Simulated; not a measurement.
Two structures of CH5AlO2S, singlet, reached by relaxing down either side of one saddle point (PBE0-D4/def2-TZVP). Energies are electronic, without zero-point energy. Computed with an electronic-structure code (basis: def2-TZVPP and def2-QZVPP); correlated methods freeze the cores. Extrapolation: Hartree–Fock as exp(−7.88 √X), correlation as X^−2.97. First:

| atom | x (Å) | y (Å) | z (Å) |
| --- | --- | --- | --- |
| Al1 | -0.8508 | -0.2069 | 0.5235 |
| O2 | 0.3154 | 0.6260 | -0.3443 |
| C3 | 1.5431 | 0.2906 | -0.9278 |
| S4 | -2.6066 | 0.8818 | 1.1984 |
| H5 | -2.1603 | 2.0230 | 0.6444 |
| O6 | -0.6389 | -1.8499 | 0.8498 |
| H7 | 2.3429 | 0.8952 | -0.4880 |
| H8 | 1.5143 | 0.4983 | -2.0024 |
| H9 | 1.7972 | -0.7664 | -0.7898 |
| H10 | -1.2564 | -2.3917 | 1.3364 |

Second:

```
atom    x (Å)    y (Å)    z (Å)
 Al1  -1.3158  -0.2250   0.8227
  O2  -0.0383   0.7006  -0.2211
  C3   1.2245   0.3423  -0.8053
  S4  -2.8065   1.0461   1.3450
  H5  -0.2921   1.6277  -0.3210
  O6  -0.5024  -1.7179   0.7812
  H7   2.0212   0.9258  -0.3440
  H8   1.1910   0.5142  -1.8809
  H9   1.3585  -0.7152  -0.5936
 H10  -0.8400  -2.4984   1.2172
```

Which bonds change from the first to the second?

CH₅AlO₂S ([CH3][O][Al]([OH])[SH]) → AlHSO ([OH][Al][S]) + CH₄O ([CH3][OH]) (still joined by a long Al–O bond); bonds formed: O2–H5; bonds broken: S4–H5; bonds weakened to dative contacts: Al1–O2.

Give the saddle point's structure and its height above each. (To be estimated.)

Computed: 148.9 kJ/mol above the first and 37.4 kJ/mol above the second (CCSD(T) at an estimated basis limit (MP2 extrapolated from triple and quadruple zeta, plus CCSD(T) − MP2 in triple zeta)).
| atom | x (Å) | y (Å) | z (Å) |
| --- | --- | --- | --- |
| Al1 | -1.1188 | -0.4279 | 0.7121 |
| O2 | -0.1335 | 0.3678 | -0.5845 |
| C3 | 1.2516 | 0.4990 | -0.8690 |
| S4 | -2.0351 | 1.3916 | 1.1344 |
| H5 | -0.7590 | 1.2586 | -0.1078 |
| O6 | -0.8012 | -2.0616 | 0.9529 |
| H7 | 1.7607 | 1.0371 | -0.0650 |
| H8 | 1.3728 | 1.0446 | -1.8052 |
| H9 | 1.6892 | -0.4945 | -0.9727 |
| H10 | -1.2268 | -2.6147 | 1.6050 |

The T1 diagnostic stays at or below 0.014.

Labels in which every atom is bracketed show which atoms are joined, not bond orders.

For scale, one of the runs: CCSD(T)/def2-TZVPP, 247 basis functions, launched by `dft run in.yaml --threads 4 --pin off --events-out ev --progress --plain --max-ram 9574MiB`. The run took 2.6 min on 4 CPU threads of an Intel Xeon (shared host), with 5 GiB of host memory at its peak.
